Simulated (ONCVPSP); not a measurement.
**How hard is this Tm ONCV potential?**

ONCVPSP 4.0.1 input, shortened (lines: element, Z, core and valence counts, functional; n l f; lmax; l rc ep ncon nbas qcut; lloc lpopt rc5 dvloc0; l nproj debl; icmod fcfact rcfact), PBE, scalar-relativistic:

```
  Tm 69.00   10    3        4      upf
    1    0    2.00
    2    0    2.00
    2    1    6.00
    3    0    2.00
    3    1    6.00
    3    2   10.00
    4    0    2.00
    4    1    6.00
    4    2   10.00
    5    0    2.00
    4    3   13.00
    5    1    6.00
    6    0    1.75
    3
    0    3.10    0.00    5   10    1.90
    1    1.45    0.00    4    8    6.10
    2    2.90    0.05    4    7    3.70
    3    0.85    0.00    4    8   20.20
    3    5    0.85    0.00
    0    2    3.60
    1    2    0.30
    2    2    3.00
    3    0    3.60
    3    2.50    1.10
```

In the p channel the program set the typed energies aside and used -1.046, 0.250 Ha. In the d channel the program set the typed energies aside and used -0.077, 2.923 Ha.

Question: For each optimised wave give the share of its norm inside rc, the residual kinetic energy above qcut (Ha) and the cutoffs (Ha) for errors of 10, 1, 0.1 and 0.01 mHa per electron.

Answer:

| wave | norm inside rc | residual KE | 10 mHa | 1 mHa | 0.1 mHa | 0.01 mHa |
| --- | --- | --- | --- | --- | --- | --- |
| 6s | 0.316 | 1.8e-03 | 1.1 | 2.2 | 12.8 | 27.6 |
| s projector 2 | 0.146 | 7.8e-01 | 12.4 | 33.9 | 38.9 | 42.5 |
| 5p | 0.539 | 1.8e-03 | 13.4 | 26.8 | 88.7 | 103.8 |
| p projector 2 | 0.084 | 6.2e-04 | 6.1 | 17.4 | 34.4 | 105.9 |
| d projector 1 | 0.483 | 6.2e-04 | 4.8 | 6.7 | 16.3 | 20.9 |
| d projector 2 | 0.214 | 3.6e-02 | 8.6 | 23.6 | 28.0 | 34.3 |
| 4f | 0.660 | 8.1e-05 | 153.3 | 174.6 | 198.7 | not reached |

The occupied waves need 175 Ha and 199 Ha for 1 and 0.1 mHa. Note: ghosts flagged at negative energy: s at -1066.0 eV, s at -231.0 eV, p at -488.9 eV, d at -276.1 eV; GHOST(+) flagged for s at 95.0 eV. A true bound ghost makes a file unfit for plane-wave use. Tests left out (the all-electron energies of this program are off by 10 to 40 meV for near-neutral 4f atoms).

Cost: the ONCVPSP run behind this took 7.8 s of wall time on one thread (processor not recorded).
